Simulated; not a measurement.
Tc V, configuration [Kr] 4d3 (the NIST ground configuration). All-electron calculation, Dirac Kohn-Sham, revPBE, spin-unpolarised, spherical densities, finite nucleus; open shells fill j = l - 1/2 first; Fermi nuclear charge, rms radius 4.4112 fm. Program: a radial shooting solver on a logarithmic mesh with Libxc functionals.

Spin-orbit splittings of the eigenvalues, e(l+1/2) - e(l-1/2), with zeta = 2 splitting/(2l+1) and mean radii in bohr:

shell  occ.  splitting (eV)  zeta (eV)  <r> j=l-1/2  <r> j=l+1/2
2p        6           118.2      78.82       0.1271       0.1318
3p        6           19.79      13.19       0.4088       0.4194
3d       10           3.806      1.523       0.3966       0.4001
4p        6           3.093      2.062        1.124        1.150
4d        3          0.3874     0.1549        1.433        1.443
4f        0        0.004978   0.001422        2.955        2.957
5p        0          0.5553     0.3702        2.754        2.801

Time and hardware: the calculation behind this needed 0.16 s (wall time) on one thread (processor not recorded).
